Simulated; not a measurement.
Steps of a relaxation of C2H5BO2 (`BC(=O)CO`) with RKS PBE-D4/def2-SVP.

```sh
$ dft run in.yaml --threads 2 --pin off --events-out ev --progress --plain --max-ram 4352MiB
```

```yaml
crystal:
  periodic: [false, false, false]
  atoms:
    - {symbol: B, position_ang: [1.321100, 0.300200, -1.039000]}
    - {symbol: C, position_ang: [0.363600, -0.562700, -0.148400]}
    - {symbol: O, position_ang: [0.342500, -1.767600, -0.327300]}
    - {symbol: C, position_ang: [-0.465200, 0.060100, 0.879700]}
    - {symbol: O, position_ang: [-1.694700, 0.543200, 0.255000]}
    - {symbol: H, position_ang: [1.260300, 1.535100, -0.920600]}
    - {symbol: H, position_ang: [1.996100, -0.139900, -1.867500]}
    - {symbol: H, position_ang: [-0.766700, -0.686500, 1.653500]}
    - {symbol: H, position_ang: [-0.010800, 0.900000, 1.439100]}
    - {symbol: H, position_ang: [-2.262800, -0.233000, 0.078400]}
basis:
  gaussian: {orbitals: def2-SVP}
hamiltonian: {xc: pbe, dispersion: d4}
relax: {f_tol: 0.03, max_steps: 200}
```

Positions (Å) and forces (eV/Å) along the path, 15 of 29 steps:

```xyz
10
step=1 energy=-6910.2356 eV
B     1.321    0.300   -1.039   -0.898    2.271    0.112
C     0.364   -0.563   -0.148    1.328    0.168   -0.535
O     0.343   -1.768   -0.327   -0.365   -1.793   -0.142
C    -0.465    0.060    0.880   -2.709    0.301    1.783
O    -1.695    0.543    0.255    0.734    0.265   -0.004
H     1.260    1.535   -0.921    0.215   -0.471    0.014
H     1.996   -0.140   -1.867    0.960   -0.796   -0.851
H    -0.767   -0.686    1.653    0.337   -0.145   -0.042
H    -0.011    0.900    1.439    0.122    0.239   -0.339
H    -2.263   -0.233    0.078    0.276   -0.039    0.005
10
step=2 energy=-6910.4133 eV
B     1.182    0.351   -1.139    0.850    0.538    1.158
C     0.412   -0.590   -0.073   -0.294   -0.374   -1.636
O     0.337   -1.803   -0.306    0.160   -0.065    0.332
C    -0.483    0.029    0.955   -0.985    0.607    0.798
O    -1.619    0.579    0.232    0.569   -0.428    0.195
H     1.237    1.567   -0.948   -0.355   -0.276   -0.350
H     2.000   -0.158   -1.869   -0.230   -0.131   -0.349
H    -0.793   -0.727    1.713    0.002    0.003   -0.080
H    -0.022    0.888    1.485    0.063   -0.003   -0.064
H    -2.168   -0.187   -0.046    0.218    0.128   -0.004
10
step=4 energy=-6910.5527 eV
B     1.223    0.361   -1.086   -0.042    0.046    0.021
C     0.386   -0.598   -0.092    0.207   -0.302   -0.160
O     0.359   -1.821   -0.278   -0.011    0.245    0.059
C    -0.499    0.029    0.981   -0.276    0.195   -0.065
O    -1.597    0.594    0.246    0.103   -0.197    0.096
H     1.183    1.575   -0.980   -0.028   -0.098   -0.008
H     1.955   -0.163   -1.904   -0.063    0.027    0.061
H    -0.816   -0.738    1.724   -0.011    0.004   -0.010
H    -0.008    0.876    1.503    0.039   -0.040   -0.003
H    -2.103   -0.165   -0.112    0.081    0.118    0.009
10
step=5 energy=-6910.5618 eV
B     1.201    0.362   -1.082   -0.004   -0.054   -0.026
C     0.401   -0.610   -0.077   -0.060    0.014    0.051
O     0.375   -1.829   -0.257    0.040   -0.035    0.006
C    -0.499    0.027    0.990    0.036    0.019   -0.070
O    -1.567    0.609    0.242   -0.030   -0.086   -0.018
H     1.133    1.568   -0.988   -0.019    0.033    0.011
H     1.923   -0.159   -1.906    0.011    0.020   -0.008
H    -0.837   -0.741    1.722   -0.012    0.008    0.008
H     0.006    0.859    1.523   -0.002   -0.020    0.020
H    -2.054   -0.137   -0.165    0.040    0.101    0.026
10
step=6 energy=-6910.5656 eV
B     1.186    0.358   -1.085   -0.009   -0.030   -0.031
C     0.410   -0.618   -0.066   -0.078    0.057    0.074
O     0.408   -1.839   -0.229    0.045   -0.090    0.005
C    -0.498    0.022    0.993    0.060   -0.021   -0.054
O    -1.547    0.626    0.239   -0.020    0.017   -0.014
H     1.097    1.563   -0.996    0.000    0.047    0.013
H     1.907   -0.154   -1.915    0.015    0.009   -0.013
H    -0.856   -0.748    1.713   -0.010    0.005    0.006
H     0.011    0.840    1.543    0.005   -0.013    0.014
H    -2.035   -0.102   -0.193   -0.006    0.019    0.002
10
step=9 energy=-6910.5849 eV
B     1.127    0.344   -1.108   -0.040    0.011    0.019
C     0.443   -0.648   -0.030    0.012   -0.059    0.019
O     0.600   -1.869   -0.078    0.059    0.096    0.022
C    -0.507   -0.003    0.985   -0.093   -0.011   -0.024
O    -1.481    0.702    0.216    0.036    0.050    0.055
H     1.023    1.549   -0.995    0.068   -0.021    0.034
H     1.812   -0.140   -1.986   -0.052   -0.017   -0.026
H    -0.944   -0.780    1.659    0.029    0.067   -0.061
H     0.022    0.755    1.605   -0.032   -0.066   -0.055
H    -2.011    0.039   -0.265    0.012   -0.050    0.018
10
step=12 energy=-6910.7374 eV
B     0.991    0.331   -1.155    0.873    0.109    0.436
C     0.528   -0.627    0.061   -0.264   -0.750   -0.262
O     1.037   -1.745    0.229   -0.122    1.041   -0.078
C    -0.572   -0.048    0.951    0.240   -0.037    0.213
O    -1.431    0.760    0.154    0.116   -0.032   -0.090
H     1.358    1.485   -0.830   -0.256   -0.629   -0.317
H     1.319   -0.156   -2.241   -0.465    0.292    0.246
H    -1.096   -0.841    1.538    0.021    0.076   -0.103
H    -0.073    0.635    1.678   -0.104   -0.050    0.002
H    -1.977    0.155   -0.381   -0.037   -0.020   -0.047
10
step=13 energy=-6910.8131 eV
B     1.056    0.311   -1.116   -0.319    0.033   -0.413
C     0.522   -0.645    0.064    0.686    0.015    0.272
O     1.121   -1.698    0.310   -0.261    0.493   -0.221
C    -0.582   -0.057    0.939   -0.004   -0.176   -0.143
O    -1.413    0.758    0.123   -0.029    0.079   -0.010
H     1.435    1.461   -0.813    0.014   -0.703   -0.153
H     1.137   -0.110   -2.293   -0.038    0.304    0.768
H    -1.125   -0.844    1.512   -0.024    0.010   -0.021
H    -0.094    0.617    1.679    0.003   -0.052   -0.009
H    -1.972    0.157   -0.402   -0.027   -0.003   -0.068
10
step=14 energy=-6910.9034 eV
B     0.993    0.306   -1.097    0.240    0.462   -0.947
C     0.576   -0.590    0.095   -0.082   -0.774    1.092
O     1.231   -1.603    0.356   -0.021    0.326   -0.201
C    -0.585   -0.076    0.938    0.037   -0.048    0.000
O    -1.356    0.783    0.100   -0.093    0.039   -0.003
H     1.518    1.393   -0.861   -0.032   -0.310   -0.092
H     0.943   -0.131   -2.251   -0.049    0.234    0.369
H    -1.162   -0.896    1.432    0.019    0.078   -0.130
H    -0.162    0.553    1.754   -0.013   -0.026   -0.048
H    -1.912    0.212   -0.461   -0.005    0.019   -0.041
10
step=15 energy=-6910.9534 eV
B     0.982    0.301   -1.100    0.085    0.071   -0.110
C     0.627   -0.570    0.169   -0.139    0.291   -0.570
O     1.363   -1.516    0.434   -0.052   -0.021    0.220
C    -0.597   -0.093    0.928   -0.299   -0.053    0.216
O    -1.365    0.805    0.111    0.512   -0.205    0.069
H     1.653    1.305   -0.932   -0.017   -0.060   -0.076
H     0.747   -0.101   -2.229   -0.011    0.046    0.122
H    -1.198   -0.944    1.322    0.013    0.011    0.109
H    -0.224    0.499    1.792   -0.097   -0.042    0.066
H    -1.905    0.263   -0.492    0.005   -0.039   -0.047
10
step=19 energy=-6911.0034 eV
B     0.897    0.306   -1.094   -0.072   -0.044   -0.041
C     0.686   -0.539    0.224    0.138   -0.083   -0.009
O     1.493   -1.396    0.563   -0.026   -0.062    0.080
C    -0.595   -0.134    0.941    0.018   -0.002    0.303
O    -1.196    0.852    0.093    0.066    0.054   -0.092
H     1.622    1.273   -1.083    0.037    0.145    0.008
H     0.527   -0.152   -2.160   -0.055    0.022   -0.020
H    -1.262   -1.000    1.163    0.044    0.061    0.000
H    -0.342    0.351    1.919   -0.102   -0.089   -0.236
H    -1.746    0.387   -0.563   -0.048   -0.002    0.006
10
step=22 energy=-6911.1249 eV rejected
B     0.576    0.382   -0.939    1.054   -0.620   -0.467
C     0.837   -0.652    0.305    0.431    0.383   -0.697
O     1.646   -1.441    0.741   -0.137   -0.091    0.090
C    -0.501   -0.197    0.927   -0.542   -0.087    0.883
O    -0.734    0.833   -0.140   -1.612   -0.484    0.260
H     1.315    1.337   -1.102    0.060    0.013   -0.015
H     0.163   -0.160   -1.969    0.168    0.041   -0.003
H    -1.337   -0.951    0.968    0.318    0.363   -0.100
H    -0.416    0.310    1.926   -0.099   -0.060   -0.458
H    -1.467    0.488   -0.716    0.359    0.542    0.506
10
step=24 energy=-6911.2361 eV
B     0.602    0.359   -0.955    0.596   -0.184   -0.394
C     0.864   -0.647    0.287   -0.432    0.099   -0.028
O     1.631   -1.480    0.722   -0.089    0.229   -0.134
C    -0.500   -0.192    0.931    0.008    0.107    0.175
O    -0.787    0.817   -0.140   -0.541   -0.579   -0.015
H     1.326    1.337   -1.068   -0.057    0.015   -0.003
H     0.270   -0.176   -2.015   -0.016    0.078    0.117
H    -1.301   -0.955    0.990   -0.025   -0.040   -0.047
H    -0.428    0.350    1.894    0.017    0.021    0.059
H    -1.594    0.537   -0.643    0.539    0.255    0.270
10
step=25 energy=-6911.2081 eV rejected
B     0.641    0.320   -0.992   -0.259    0.151    0.211
C     0.859   -0.617    0.299    0.265   -0.235    0.123
O     1.702   -1.370    0.742   -0.189    0.066    0.003
C    -0.512   -0.235    0.968   -0.292    0.832   -1.020
O    -0.762    0.838   -0.126    0.076   -0.588    0.847
H     1.371    1.287   -1.157   -0.058   -0.068    0.016
H     0.213   -0.222   -1.999    0.086   -0.104   -0.097
H    -1.311   -1.011    0.921    0.180    0.082   -0.012
H    -0.518    0.275    1.957    0.088   -0.055   -0.167
H    -1.599    0.683   -0.610    0.102   -0.080    0.095
10
step=29 energy=-6911.2733 eV
B     0.639    0.336   -0.982    0.001    0.006    0.002
C     0.845   -0.632    0.292   -0.005   -0.015    0.001
O     1.640   -1.434    0.731   -0.002    0.005   -0.001
C    -0.512   -0.194    0.935    0.016    0.024    0.004
O    -0.790    0.811   -0.119    0.004   -0.010    0.007
H     1.343    1.325   -1.098   -0.001   -0.001   -0.002
H     0.267   -0.194   -2.022    0.001   -0.001    0.001
H    -1.296   -0.978    0.965   -0.001   -0.007   -0.003
H    -0.449    0.322    1.914   -0.003   -0.005    0.000
H    -1.602    0.588   -0.612   -0.010    0.004   -0.009
```

Run time 52 s (2 threads of an Arm Neoverse V1 on a shared host); peak host memory 0.13 GiB.
